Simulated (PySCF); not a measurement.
Work out the structure from these simulated measurements.

Elements present: C, H, O and Si. Monoisotopic mass: 130.0450 u.

- Rotational structure: rotational constants A, B, C: 3.749, 0.803, 0.724 GHz [GFN2-xTB]
- 1H NMR: chemical shifts (computed TMS as zero) by class: 6.69 (1 H), 5.10 (2 H), 4.46 (1 H), 4.40 (1 H), 2.68 (2 H), 2.12 (3 H) ppm [GIAO PBE0/pcSseg-1]
- UV, first state: lowest singlet excitation: 4.49 eV (276 nm, f = 0.002) [TDDFT wB97X-D/def2-SVPD]
- Triplet: lowest triplet excitation (Tamm–Dancoff): 3.98 eV [TDA wB97X-D/def2-SVPD]
- Polarisability: 90.9 au [wB97X-D/def2-SVPD]
- 13C NMR: chemical shifts (computed TMS as zero) by class: 206.7 (1 C), 156.4 (1 C), 95.2 (1 C), 36.8 (1 C), 34.3 (1 C) ppm [GIAO PBE0/pcSseg-1]
- UV, strongest line: among the 8 lowest singlet transitions: S3 at 6.86 eV (181 nm, f = 0.165) [TDDFT wB97X-D/def2-SVPD]
- Dipole: 3.31 D [wB97X-D/def2-SVPD]

Electronic properties: PySCF, gas phase, density fitting. Levels stand in brackets. Geometry: GFN2-xTB, one conformer, isolated molecule. NMR values are class means; diastereotopic atoms form classes of their own.

Problem. Which formula fits the mass and the elements?

Solution. C5H10O2Si (calculated 130.0450). No other formula that holds each of these elements comes within 0.0003 u with a fitting electron parity and a possible valence count.

Problem. Propose a structure and show how it fits.

Solution. Numbering: `[CH2:1]=[CH:2][O:3][SiH2:4][CH2:5][C:6]([CH3:7])=[O:8]`. Its formula, C5H10O2Si, gives 2 degrees of unsaturation: 0 rings and 2 π bonds in the structure found. 5 carbons fall into 5 classes; from least to most shielded: ketone carbonyl carbon [C6] (206.7 ppm), vinylic carbon bearing oxygen [C2] (156.4 ppm), terminal =CH2 carbon [C1] (95.2 ppm), sp3 carbon bound to silicon [C5] (36.8 ppm), methyl carbon next to a carbonyl [C7] (34.3 ppm). Hydrogen classes from least to most shielded: 1 H on a vinylic carbon bearing oxygen, C2 (6.69 ppm), 2 H on an oxygen-bound silicon, Si4 (5.10 ppm), 1 H on a terminal =CH2 carbon, C1 (4.46 ppm), 1 H on a terminal =CH2 carbon, C1 (4.40 ppm), 2 H on an sp3 carbon bound to silicon, C5 (2.68 ppm, a mean of values up to 0.7 ppm apart in this geometry), 3 H on a methyl carbon next to a carbonyl, C7 (2.12 ppm). The optimised geometry has point group C1 and is an asymmetric top. Structure: `C=CO[SiH2]CC(C)=O`. Computed isomers that give other values at the same levels: `C[SiH](C)CC(=O)C=O` (rotational constant A: 2.358 GHz; this holds for the one conformer computed); `C=C1O[SiH2]CC[C@H]1O` (13C chemical shifts (computed TMS as zero) by class: 168.1 (1 C), 91.7 (1 C), 74.3 (1 C), 30.6 (1 C), 6.1 (1 C) ppm); `C=C[C@]1(O)C[Si@@H](O)C1` (13C chemical shifts (computed TMS as zero) by class: 157.4 (1 C), 112.7 (1 C), 76.8 (1 C), 40.9 (2 C) ppm). The assignments are read from this structure; whether some other isomer fits the data as well wasn't checked.

The values belong to the conformer `[CH2:1]=[CH:2][O:3][SiH2:4][CH2:5][C:6]([CH3:7])=[O:8]`: C1–C2–O3–Si4 -3°, C2–O3–Si4–C5 -68°, O3–Si4–C5–C6 -173°, Si4–C5–C6–C7 -96°.

Time and hardware: 5 timed runs behind this (inputs of 18 atoms) took 53 s to 2.3 min of wall time each (median 77 s), on one thread of various Arm Neoverse and Intel Xeon processors. Of these: PBE0/pcSseg-1 NMR shielding (3 runs), 53 s to 2 min each; TDDFT wB97X-D/def2-SVPD, 2.3 min. The times give a sense of scale, and aren't a controlled comparison. The hosts were shared with other jobs.
